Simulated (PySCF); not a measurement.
Isomers C$_{5}$H$_{4}$N$_{4}$:

A. `Cc1nnncc1C#N`
B. `Cc1cnnnc1C#N`
C. `C=Cc1n[nH]nc1C#N`
D. SMILES Cc1nncc(C#N)n1
E. `Cc1cc(C#N)nnn1`
F. `C=Cn1ncc(C#N)n1`

Spectrum 1. 1H NMR (300 MHz, computed): δ 9.10 (s, 1H), 3.15 (s, 3H). 13C{1H} NMR (computed): δ 163.3 (C), 152.2 (CH), 119.6 (C), 110.3 (C), 24.7 (CH3).

Spectrum 2. 1H NMR (300 MHz, computed): δ 8.07 (s, 1H), 7.52 (m, 1H), 6.78 (m, 1H), 5.65 (m, 1H). 13C{1H} NMR (computed): δ 147.4 (CH), 139.0 (CH), 127.7 (C), 116.9 (C), 115.4 (CH2).

Spectrum 3. 1H NMR (300 MHz, computed): δ 9.35 (s, 1H), 2.61 (s, 3H). 13C{1H} NMR (computed): δ 154.0 (CH), 143.5 (C), 141.1 (C), 120.0 (C), 18.2 (CH3).

Spectrum 4. 1H NMR (300 MHz, computed): δ 7.52 (s, 1H), 3.04 (s, 3H). 13C{1H} NMR (computed): δ 163.0 (C), 140.9 (C), 129.0 (CH), 121.3 (C), 24.6 (CH3).

Spectrum 5. 1H NMR (300 MHz, computed): δ 10.91 (br s, 1H), 7.41 (m, 1H), 7.21 (m, 1H), 6.24 (m, 1H). 13C{1H} NMR (computed): δ 156.1 (C), 132.4 (CH), 131.1 (CH2), 123.1 (C), 119.1 (C).

Spectrum 6. 1H NMR (300 MHz, computed): δ 9.69 (s, 1H), 3.28 (s, 3H). 13C{1H} NMR (computed): δ 173.1 (C), 156.4 (CH), 139.2 (C), 120.5 (C), 26.8 (CH3).

Level of theory: spin–spin couplings from B3LYP/pcJ-1 (spin–dipole term left out of most H,H and C,H couplings), coordinates at the GFN2-xTB level, PBE0/pcSseg-1 with gauge-including orbitals, in PySCF 2.14 (equivalent nuclei averaged, one conformer, gas phase, no relativistic terms).

Scale: 1H (σref 31.72) and 13C (σref 186.93) against TMS (reference shieldings calculated alike). Multiplet labels drop J under 1 Hz and among equivalent protons, and merge close values. Unscaled 3J(H,H) run several per cent high. Where no couplings were computed, multiplicities follow the n + 1 count of equivalent neighbours, and m marks all less simple cases (inequivalent or close neighbours, rings, F or P nearby). Shifts are as computed. Against solution values, carbons near 30 ppm lie about +3 ppm off and those near 130 ppm about +5 ppm. Of 1211 compounds with measured shifts, 218 miss one by over three times the rms of a fit or turn the order of signals round; such compounds aren't used in these exercises. OH and NH positions are gas-phase values without hydrogen bonding to other molecules.

Match each spectrum to its structure.

## Answers

1–A, 2–F, 3–B, 4–E, 5–C, 6–D.

- Spectrum 1 (A): 5 13C signals; δC 152.2 is an aromatic CH next to a ring nitrogen; δC 119.6 is a nitrile carbon.
- Spectrum 2 (F): 5 13C signals; δC 147.4 is an aromatic CH next to a ring nitrogen; δC 139.0 is an alkene CH.
- Spectrum 3 (B): 5 13C signals; δC 154.0 is an aromatic CH next to a ring nitrogen; δC 120.0 is a nitrile carbon.
- Spectrum 4 (E): 5 13C signals; δC 129.0 is an aromatic CH; δC 121.3 is a nitrile carbon.
- Spectrum 5 (C): 5 13C signals; δC 132.4 is an alkene CH; δC 131.1 is a terminal =CH2 carbon.
- Spectrum 6 (D): 5 13C signals; δC 156.4 is an aromatic CH next to a ring nitrogen; δC 120.5 is a nitrile carbon.

Wall time of the runs with 13 atoms in the input: PBE0/pcSseg-1 NMR shielding (6 runs), 18 to 64 s each; B3LYP/pcJ-1 indirect spin-spin coupling (2 runs), 41 to 57 s each. They ran on one thread of various Arm Neoverse and Intel Xeon processors (where recorded). Each time covers all that its run computed. Some hosts were shared, so the times are rough.
